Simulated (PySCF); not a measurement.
Finite-field polarisability of Li⁻ (lithium, charge -1)

[He] 2s2, closed-shell 1S. Calculation: PySCF 2.14, in aug-cc-pCVTZ; no relativity, point nucleus. Frozen: 1s2. Energy changes in a uniform field (μhartree):

| axis | F (au) | HF | MP2 | CCSD | CCSD(T) |
| --- | --- | --- | --- | --- | --- |
| x | 0.00045 | -100.304 | -91.816 | -77.357 | -77.357 |
| x | 0.0009 | -400.387 | -366.799 | -310.368 | -310.368 |

(1) Derive α along x at CCSD(T) from the two fields.

(2) And the mean polarisability at each level?

The polarisability of an anion needs two sets of diffuse s and p functions; this basis lacks them, so these values show the method and not the converged property.

Results:

(1) With ΔE = −αF²/2 − γF⁴/24, α = −(16 ΔE(F) − ΔE(2F))/(6F²) = 763.3 bohr³.

(2) HF 991.3, MP2 907.2, CCSD 763.3, CCSD(T) 763.3 bohr³.
